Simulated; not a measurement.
Correlation energies from several functionals, in hartree. Species: Am2+ [Rn] 5f7; Xe [Xe]; Tc+ [Kr] 4d5 5s1. Method: non-relativistic Kohn-Sham, PBE, spin-polarised, spherical densities, point nucleus; computed with a radial shooting solver on a logarithmic mesh with Libxc functionals. Every spin shell is full or empty, so the densities are truly spherical. Functionals are evaluated on that one density, not self-consistently.

functional,Am2+,Xe,Tc+
PW92,-9.9571,-5.1784,-3.8810
PZ,-9.9609,-5.1791,-3.8727
Chachiyo,-9.8470,-5.1111,-3.8238
PBE,-5.9408,-2.9169,-2.1176
PBEsol,-6.6259,-3.2957,-2.4084
LYP,-5.1168,-2.7456,-2.0317
AM05,-9.4194,-4.8290,-3.6064
TPSS,-5.9378,-2.9189,-2.1154
SCAN,-5.9934,-2.9061,-2.1183
B95,-7.4249,-3.5543,-2.5573

Cost: 3 timed runs behind this took 0.2 to 0.37 s of wall time each, on one thread (processor not recorded).
